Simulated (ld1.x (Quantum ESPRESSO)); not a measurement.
# tin: PAW pseudisation with PW91, scalar-relativistic reference atom.

The input file (ld1.x (Quantum ESPRESSO) 7.5):

```
&input
   title='Sn', zed=50., rel=1, dft='PW91', iswitch=3,
   config='[Kr] 4d10 5s2 5p2',
   nld=2, rlderiv=2.55, eminld=-3.0, emaxld=5.0, deld=0.02
 /
 &inputp
   pseudotype=3, lpaw=.true., tm=.true., lloc=-1, rcloc=1.80,
   nlcc=.false.,
   which_augfun='PSQ', rmatch_augfun_nc=.true.,
   file_pseudopw='Sn.UPF', file_wfcaegen='ae.wfc', file_wfcncgen='nc.wfc', file_beta='beta', file_chi='chi', file_wfcusgen='us.wfc'
 /
4
5S  1  0   2.00   0.00  1.90  2.15  0.0
5S  1  0   0.00   1.30  1.90  2.15  0.0
5P  2  1   2.00   0.00  1.75  2.35  0.0
5P  2  1   0.00   0.05  1.75  2.35  0.0
 &test
   configts(1)='5s2 5p2'
 /
```

Command:

```bash
ld1.x < Sn.in > Sn.out
```

The program printed (shortened: banner, matrices, multipoles, cross overlaps and the repeated all-electron block are left out):

```
Program LD1 v.7.5
     --------------------------- All-electron run ----------------------------

     Sn
     scalar relativistic calculation

     atomic number is 50.00
     dft =PW91   lsd =0 sic =0 latt =0  beta=0.20 tr2=1.0E-14
     Exchange-correlation= PW91
                           (   1   4   2   2   0   0   0)
     mesh =1243 r(mesh) = 100.78374 a.u. xmin = -7.00 dx = 0.01250
     1 Ry =  13.60569312 eV, c = 137.03599908

     n l     nl                  e(Ry)          e(Ha)          e(eV)
     1 0     1S 1( 2.00)     -2132.7702     -1066.3851    -29017.8162
     2 0     2S 1( 2.00)      -321.9786      -160.9893     -4380.7422
     2 1     2P 1( 6.00)      -289.0622      -144.5311     -3932.8920
     3 0     3S 1( 2.00)       -62.1303       -31.0652      -845.3265
     3 1     3P 1( 6.00)       -51.3742       -25.6871      -698.9811
     4 0     4S 1( 2.00)        -9.8457        -4.9228      -133.9570
     4 1     4P 1( 6.00)        -6.5951        -3.2975       -89.7306
     3 2     3D 1(10.00)       -34.8094       -17.4047      -473.6054
     4 2     4D 1(10.00)        -1.9018        -0.9509       -25.8756
     5 0     5S 1( 2.00)        -0.7808        -0.3904       -10.6229
     5 1     5P 1( 2.00)        -0.2749        -0.1375        -3.7404

     final scf error:  6.5E-15 reached in  35 iterations

     Etot =  -12356.227123 Ry,   -6178.113561 Ha, -168115.034391 eV

     Ekin =   12900.913784 Ry,    6450.456892 Ha,  175525.873953 eV
     Encl =  -29877.830189 Ry,  -14938.915094 Ha, -406508.588728 eV
     Eh   =    4952.058505 Ry,    2476.029252 Ha,   67376.188346 eV
     Exc  =    -331.369223 Ry,    -165.684612 Ha,   -4508.507962 eV

     normalization and overlap integrals

     s(1S/1S) =  1.000000  <r> =   0.0291  <r2> =    0.0011  r(max) =   0.0188
     s(2S/2S) =  1.000000  <r> =   0.1255  <r2> =    0.0186  r(max) =   0.1054
     s(2P/2P) =  1.000000  <r> =   0.1096  <r2> =    0.0147  r(max) =   0.0853
     s(3S/3S) =  1.000000  <r> =   0.3394  <r2> =    0.1317  r(max) =   0.3090
     s(3P/3P) =  1.000000  <r> =   0.3377  <r2> =    0.1324  r(max) =   0.3013
     s(4S/4S) =  1.000000  <r> =   0.8184  <r2> =    0.7579  r(max) =   0.7412
     s(4P/4P) =  1.000000  <r> =   0.8857  <r2> =    0.8967  r(max) =   0.7890
     s(3D/3D) =  1.000000  <r> =   0.3146  <r2> =    0.1175  r(max) =   0.2498
     s(4D/4D) =  1.000000  <r> =   1.0993  <r2> =    1.4391  r(max) =   0.8829
     s(5S/5S) =  1.000000  <r> =   2.3924  <r2> =    6.5435  r(max) =   2.0147
     s(5P/5P) =  1.000000  <r> =   3.2447  <r2> =   12.3817  r(max) =   2.5548

     ------------------------ End of All-electron run ------------------------

     --------------------- Generating PAW atomic setup --------------------

      Generating local potential from pseudized AE potential:
      Matching radius rcloc =   1.8000

      Local pseudo, rcloc= 1.800 Estimated cut-off energy=     7.70 Ry

      Computing core charge for PAW:

       r > 1.76 : true rho core
       r < 1.76 : rho core = a sin(br)/r    a=   3.62  b=   1.54

      Integrated core pseudo-charge :   5.38
      Wfc-us  5S rcutus= 2.145  Estimated cut-off energy=     9.90 Ry
      Wfc-us  5S rcutus= 2.145  Estimated cut-off energy=    14.13 Ry
      Wfc-us  5P rcutus= 2.370  Estimated cut-off energy=    13.13 Ry
      Wfc-us  5P rcutus= 2.370  Estimated cut-off energy=    13.60 Ry

     Required augmentation: PSQ   radius:    2.350000

     Q pseudized with Bessel functions
     Expected ecutrho=      84.3506 due to l1=  1   l2=  1

     Estimated PAW energy = -335.421226 Ryd

     ------------------- End of pseudopotential generation -------------------

     Computing logarithmic derivative in   2.53894
     Message from routine run_pseudo:
     Warning: convergence not achieved
     Computing logarithmic derivative in   2.53894
     Computing the partial wave expansion
     R is outside the sphere for l=    0 j= 0.00
     R is outside the sphere for l=    0 j= 0.00
     R is outside the sphere for l=    1 j= 0.00
     R is outside the sphere for l=    1 j= 0.00

     ---------------------- Testing the pseudopotential ----------------------

     Sn
     scalar relativistic calculation

     atomic number is 50.00   valence charge is  4.00
     dft = SLA  PW   GGX  GGC   lsd =0 sic =0 latt =0  beta=0.20 tr2=1.0E-14
     mesh =1243 r(mesh) = 100.78374 xmin = -7.00 dx = 0.01250

     n l     nl             e AE (Ry)        e PS (Ry)    De AE-PS (Ry)
     1 0     5S   1( 2.00)       -0.78077       -0.77920       -0.00157
     2 1     5P   1( 2.00)       -0.27491       -0.27400       -0.00091

     eps = 2.2E-12  iter =201

     Etot =  -12356.227123 Ry,   -6178.113561 Ha, -168115.034391 eV
     Etotps =  -335.415190 Ry,    -167.707595 Ha,   -4563.556150 eV

     Ekin =      17.049749 Ry,       8.524874 Ha,     231.973648 eV
     Encl =     -26.263544 Ry,     -13.131772 Ha,    -357.333719 eV
     Ehrt =       5.166084 Ry,       2.583042 Ha,      70.288149 eV
     Ecxc =    -331.367479 Ry,    -165.683739 Ha,   -4508.484228 eV

     ---------------------- End of pseudopotential test ----------------------
```

Note: ghost state, extra bound levels that the all-electron valence spectrum of the same l lacks: d at -0.86 eV. A true bound ghost makes a file unfit for plane-wave use.

Generation and configuration tests took about 11 s on one core of a shared server CPU.

Transferability test of the new file with ld1.x, input:

```
&input
   title='Sn', zed=50., rel=1, dft='PW91', iswitch=2,
   config='[Kr] 4d10 5s2 5p2'
 /
 &test
   file_pseudo='Sn.UPF', nconf=8,
   configts(1)='5s2 5p2',
   configts(2)='5s2 5p1',
   configts(3)='5s2 5p0',
   configts(4)='5s1 5p0',
   configts(5)='5s2 5p2.3',
   configts(6)='5s1 5p3',
   configts(7)='5s1 5p2',
   configts(8)='5s2 5p1.5'
 /
```

```bash
ld1.x < Sn.test.in > Sn.test.out
```

Pseudopotential blocks of its output, shortened (energy terms left out; the distinct warnings before each block abridged to one line each):

```
     Warning: convergence not achieved
     ---------------------- Testing the pseudopotential ----------------------

     n l     nl             e AE (Ry)        e PS (Ry)    De AE-PS (Ry)
     1 0     5S   1( 2.00)       -0.78077       -0.77920       -0.00157
     2 1     5P   1( 2.00)       -0.27491       -0.27400       -0.00091

     eps = 9.8E-12  iter =201

     Etot =  -12356.227123 Ry,   -6178.113561 Ha, -168115.034391 eV
     Etotps =  -335.415190 Ry,    -167.707595 Ha,   -4563.556150 eV

     ---------------------- End of pseudopotential test ----------------------

          Warning: convergence not achieved
     ---------------------- Testing the pseudopotential ----------------------

     n l     nl             e AE (Ry)        e PS (Ry)    De AE-PS (Ry)
     1 0     5S   1( 2.00)       -1.31618       -1.31701        0.00082
     2 1     5P   1( 1.00)       -0.75879       -0.75809       -0.00070

     eps = 2.2E-12  iter =201

     Etot =  -12355.717617 Ry,   -6177.858809 Ha, -168108.102214 eV
     Etotps =  -334.906076 Ry,    -167.453038 Ha,   -4556.629298 eV
     dEtot_ae =       0.509506 Ry
     dEtot_ps =       0.509114 Ry,   Delta E=       0.000391 Ry

     ---------------------- End of pseudopotential test ----------------------

          Warning: convergence not achieved
     ---------------------- Testing the pseudopotential ----------------------

     n l     nl             e AE (Ry)        e PS (Ry)    De AE-PS (Ry)
     1 0     5S   1( 2.00)       -1.92545       -1.93293        0.00748  !
     2 1     5P   1( 0.00)       -1.31413       -1.31254       -0.00159

     eps = 2.0E-10  iter =201

     Etot =  -12354.686383 Ry,   -6177.343191 Ha, -168094.071557 eV
     Etotps =  -333.874691 Ry,    -166.937346 Ha,   -4542.596592 eV
     dEtot_ae =       1.540740 Ry
     dEtot_ps =       1.540499 Ry,   Delta E=       0.000241 Ry

     ---------------------- End of pseudopotential test ----------------------

          Warning: convergence not achieved
     Warning: n=1, l=0 expected 0 nodes, found 1
     ---------------------- Testing the pseudopotential ----------------------

     n l     nl             e AE (Ry)        e PS (Ry)    De AE-PS (Ry)
     1 0     5S   1( 1.00)       -2.64986       -2.67819        0.02833  !
     2 1     5P   1( 0.00)       -1.97558       -1.97980        0.00421

     eps = 8.9E-11  iter =201

     Etot =  -12352.402531 Ry,   -6176.201265 Ha, -168062.998164 eV
     Etotps =  -331.571945 Ry,    -165.785973 Ha,   -4511.266139 eV
     dEtot_ae =       3.824592 Ry
     dEtot_ps =       3.843245 Ry,   Delta E=      -0.018653 Ry

     ---------------------- End of pseudopotential test ----------------------

          Warning: convergence not achieved
     ---------------------- Testing the pseudopotential ----------------------

     n l     nl             e AE (Ry)        e PS (Ry)    De AE-PS (Ry)
     1 0     5S   1( 2.00)       -0.64130       -0.63977       -0.00153
     2 1     5P   1( 2.30)       -0.14942       -0.14877       -0.00065

     eps = 3.3E-12  iter =201

     Etot =  -12356.290471 Ry,   -6178.145236 Ha, -168115.896293 eV
     Etotps =  -335.478421 Ry,    -167.739210 Ha,   -4564.416443 eV
     dEtot_ae =      -0.063349 Ry
     dEtot_ps =      -0.063230 Ry,   Delta E=      -0.000118 Ry

     ---------------------- End of pseudopotential test ----------------------

          ---------------------- Testing the pseudopotential ----------------------

     n l     nl             e AE (Ry)        e PS (Ry)    De AE-PS (Ry)
     1 0     5S   1( 1.00)       -0.84448       -0.84234       -0.00214
     2 1     5P   1( 3.00)       -0.32073       -0.32098        0.00025

     eps = 7.8E-15  iter =190

     Etot =  -12355.712203 Ry,   -6177.856101 Ha, -168108.028547 eV
     Etotps =  -334.900714 Ry,    -167.450357 Ha,   -4556.556339 eV
     dEtot_ae =       0.514920 Ry
     dEtot_ps =       0.514477 Ry,   Delta E=       0.000443 Ry

     ---------------------- End of pseudopotential test ----------------------

          Warning: convergence not achieved
     ---------------------- Testing the pseudopotential ----------------------

     n l     nl             e AE (Ry)        e PS (Ry)    De AE-PS (Ry)
     1 0     5S   1( 1.00)       -1.38168       -1.38481        0.00313
     2 1     5P   1( 2.00)       -0.81066       -0.81336        0.00270

     eps = 1.4E-12  iter =201

     Etot =  -12355.153321 Ry,   -6177.576660 Ha, -168100.424568 eV
     Etotps =  -334.339744 Ry,    -167.169872 Ha,   -4548.923961 eV
     dEtot_ae =       1.073802 Ry
     dEtot_ps =       1.075446 Ry,   Delta E=      -0.001644 Ry

     ---------------------- End of pseudopotential test ----------------------

          Warning: convergence not achieved
     ---------------------- Testing the pseudopotential ----------------------

     n l     nl             e AE (Ry)        e PS (Ry)    De AE-PS (Ry)
     1 0     5S   1( 2.00)       -1.03704       -1.03609       -0.00095
     2 1     5P   1( 1.50)       -0.50604       -0.50501       -0.00103

     eps = 7.1E-12  iter =201

     Etot =  -12356.032949 Ry,   -6178.016475 Ha, -168112.392522 eV
     Etotps =  -335.221260 Ry,    -167.610630 Ha,   -4560.917590 eV
     dEtot_ae =       0.194174 Ry
     dEtot_ps =       0.193931 Ry,   Delta E=       0.000243 Ry

     ---------------------- End of pseudopotential test ----------------------
```
